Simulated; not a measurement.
The same redistribution along the group B, Al, Ga, In.

Gas-phase electronic energies from the program, PBE0-D4/def2-TZVP geometries. CBS: MP2 limit from def2 TZ/QZ plus the TZ coupled-cluster correction, frozen cores. This one scheme is used for every species. DFT in def2-TZVPP. Elements past krypton have def2 core potentials. For Ga, In, Sb outer-core shells are correlated without core-valence functions, which leaves a few kJ/mol of doubt a bond. Scalar relativity is left out up to krypton.

```csv
reaction,CCSD(T)/CBS(def2) (eV)
`[SiH3]B(Cl)Cl` + `[CH2]1[SiH2][SbH]1` → `ClBCl` + `[SiH3][SiH]1[CH2][SbH]1`,-0.34
`[SiH3][Al]([Cl])[Cl]` + `[CH2]1[SiH2][SbH]1` → `[Cl][AlH][Cl]` + `[SiH3][SiH]1[CH2][SbH]1`,-0.06
`[SiH3][Ga]([Cl])[Cl]` + `[CH2]1[SiH2][SbH]1` → `[Cl][GaH][Cl]` + `[SiH3][SiH]1[CH2][SbH]1`,0.14
`[SiH3][In]([Cl])[Cl]` + `[CH2]1[SiH2][SbH]1` → `[Cl][InH][Cl]` + `[SiH3][SiH]1[CH2][SbH]1`,?
```

Question: Fill in the missing values. (Best estimate.)

Answer: Computed: `[SiH3][In]([Cl])[Cl]` + `[CH2]1[SiH2][SbH]1` → `[Cl][InH][Cl]` + `[SiH3][SiH]1[CH2][SbH]1`: +0.30 eV.

Largest T1 diagnostic: 0.014, for `[SiH3][SiH]1[CH2][SbH]1`.

Wall-clock times of runs on species here: PBE0-D4/def2-TZVP vibrational analysis (10 runs), 11 s to 3.5 min each. They ran on 2 to 4 threads of various AMD EPYC, Arm Neoverse and Intel Xeon processors (where recorded), plus one NVIDIA H100 GPU for one of the runs. Some shared hosts and GPUs; development build.
